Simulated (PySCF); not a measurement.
Lowest empty level (eV) of eight boron compounds: PBE beside M06-2X, computed with PySCF for isolated molecules in the bases named; differences from unrounded values. The eight are the first of their class met in an unordered collection, after screening for sound electronic states; none was chosen by its value. Each molecule has one DFT geometry for both levels.

```csv
molecule,basis,M06-2X
"boron monoxide dimer (B2O2), SMILES O=BB=O",def2-TZVPD,-1.52
"BCl3, SMILES ClB(Cl)Cl",def2-TZVPD,-0.98
"C4H8BN, SMILES CB1C=N[C@H]1C",def2-TZVP,-0.12
"B(F)(NCO)2 (C2BFN2O2), SMILES O=C=NB(F)N=C=O",def2-TZVP,-0.77
"C₃H₅BFN, SMILES B1(N)C=C[C@@H]1F",def2-TZVP,0.30
"C₄H₈BN, SMILES NB1C(C)=CC1",def2-TZVP,0.81
"C₂H₆BFO₂, SMILES COB(O)CF",def2-TZVP,1.26
"C₄H₇BN₂, SMILES C1B(C)C=NCN=1",def2-TZVP,-1.54
```

Question: Estimate the PBE values and say how PBE differs from M06-2X over the set. (An estimate is asked for; the answer gives what the named calculation found.)

Answer: 
```csv
molecule,PBE,difference
"boron monoxide dimer (B2O2), SMILES O=BB=O",-3.36,-1.83
"BCl3, SMILES ClB(Cl)Cl",-2.78,-1.80
"C4H8BN, SMILES CB1C=N[C@H]1C",-2.24,-2.12
"B(F)(NCO)2 (C2BFN2O2), SMILES O=C=NB(F)N=C=O",-2.56,-1.78
"C₃H₅BFN, SMILES B1(N)C=C[C@@H]1F",-1.60,-1.90
"C₄H₈BN, SMILES NB1C(C)=CC1",-1.08,-1.89
"C₂H₆BFO₂, SMILES COB(O)CF",-0.01,-1.27
"C₄H₇BN₂, SMILES C1B(C)C=NCN=1",-3.34,-1.80
```
PBE lies below M06-2X in 8 and above it in 0 of the eight; the mean signed difference is -1.80 and the largest -2.12 eV.
